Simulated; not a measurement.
Species: CN6-CP (hexacyanotrimethylenecyclopropane) `N#CC(C#N)=C1C(=C(C#N)C#N)C1=C(C#N)C#N` with one electron removed (charge 1, multiplicity 2).

### Question
Give a relaxed geometry from B3LYP-D3(BJ)/def2-SVP.

### Answer
the end point of this relaxation (outside a Z-matrix the atoms follow the SMILES, hydrogens last). The doublet is strongly spin-contaminated (⟨S²⟩ = 1.10, well above that of a pure doublet), so this is the geometry of a spin-mixed state.
Bonds (Å): N1–C2 1.167, C2–C3 1.413, C3–C4 1.412, C3–C6 1.410, C4–N5 1.167, C6–C7 1.385, C6–C13 1.407, C7–C8 1.410, C7–C13 1.407, C8–C9 1.412, C8–C11 1.413, C9–N10 1.167, C11–N12 1.167, C13–C14 1.384, C14–C15 1.420, C14–C17 1.420, C15–N16 1.164, C17–N18 1.164. Angles (°): N1–C2–C3 178.7, C2–C3–C4 121.0, C2–C3–C6 119.5, C4–C3–C6 119.5, C3–C4–N5 178.8, C3–C6–C7 148.7, C3–C6–C13 150.8, C7–C6–C13 60.5, C6–C7–C8 148.7, C6–C7–C13 60.5, C8–C7–C13 150.8, C7–C8–C9 119.5, C7–C8–C11 119.5, C9–C8–C11 121.0, C8–C9–N10 178.8, C8–C11–N12 178.7, C6–C13–C7 59.0, C6–C13–C14 150.5, C7–C13–C14 150.5, C13–C14–C15 119.7, C13–C14–C17 119.7, C15–C14–C17 120.5, C14–C15–N16 178.7, C14–C17–N18 178.7.
